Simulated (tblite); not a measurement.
Species: C6H10NPS.
SMILES with atom numbers: `[CH3:1][c:2]1[s:3][cH:4][p:5][c:6]1[N:7]([CH3:8])[CH3:9]` (hydrogens: H10, H11, H12 on C1; H13 on C4; H14, H15, H16 on C8; H17, H18, H19 on C9)

Computed values, GFN2-xTB/tblite, gas phase, harmonic and unscaled. Against measured fundamentals such values can be off by several per cent, at times by over 20.

Harmonic wavenumbers (cm⁻¹): 61.3, 110.7, 150.3, 173.9, 200.7, 212.5, 242.5, 274.7, 288.6, 344.2, 377.6, 416.1, 469.7, 479.6, 551.9, 586.7, 678.2, 809.5, 814.8, 942.0, 973.2, 1015.4, 1027.6, 1047.1, 1075.0, 1096.1, 1135.4, 1166.9, 1172.5, 1221.7, 1301.7, 1394.1, 1408.0, 1419.7, 1465.6, 1472.7, 1477.2, 1478.3, 1489.2, 1493.1, 1522.8, 2857.5, 2870.0, 2978.0, 2998.9, 3004.3, 3010.9, 3029.1, 3037.1, 3052.8, 3117.1.

A = 1793, B = 1068, C = 728.6 MHz; mass 159.027 u (most abundant isotopes); point group C1, symmetry number 1.

Question: Zero-point energy?

Answer: ½Σν̃ = 32497 cm⁻¹ = 388.75 kJ/mol.

Question: Give the ideal-gas entropy at 500 K and 1 bar in the rigid-rotor, harmonic-oscillator model (classical rotation).

Answer: Translation 182.82, rotation 131.23, vibration 209.88: S = 523.9 J/(mol K).

Question: And Cp and H(500 K) − H(0)?

Answer: Cp = 243.15 J/(mol K), of which vibrations give 209.89 (their classical limit is 51 R = 424.0); H(500 K) − H(0) = 72.17 kJ/mol without the zero-point energy, 55.55 from vibrations.

Question: What must be added to the electronic energy to get the Gibbs energy at 500 K and 1 bar?

Answer: ZPE + [H(500 K) − H(0)] − T·S = 388.75 + 72.17 − 261.96 = 198.96 kJ/mol.

Question: How do the functions run with temperature in this model?

Answer: 
| T (K) | S (J/(mol K)) | Cp (J/(mol K)) | H − H(0) (kJ/mol) | G − H(0) (kJ/mol) | ln q(vib) |
| --- | --- | --- | --- | --- | --- |
| 150 | 325.9 | 105.8 | 9.82 | -39.07 | 2.37 |
| 250 | 390.3 | 149.0 | 22.60 | -74.97 | 5.07 |
| 298.15 | 418.2 | 168.8 | 30.26 | -94.44 | 6.39 |
| 400 | 473.5 | 208.9 | 49.53 | -139.89 | 9.18 |
| 600 | 570.9 | 271.8 | 97.96 | -244.56 | 14.52 |
| 900 | 693.6 | 332.6 | 189.38 | -434.85 | 21.99 |

q(vib) and H(0) count from the zero-point level.

Hindered rotation and anharmonicity are outside this model. The structure is chiral; the term R ln 2 for an equal mix with its mirror image is left out.

Conformer computed: `[CH3:1][c:2]1[s:3][cH:4][p:5][c:6]1[N:7]([CH3:8])[CH3:9]`: P5–C6–N7–C8 23°.
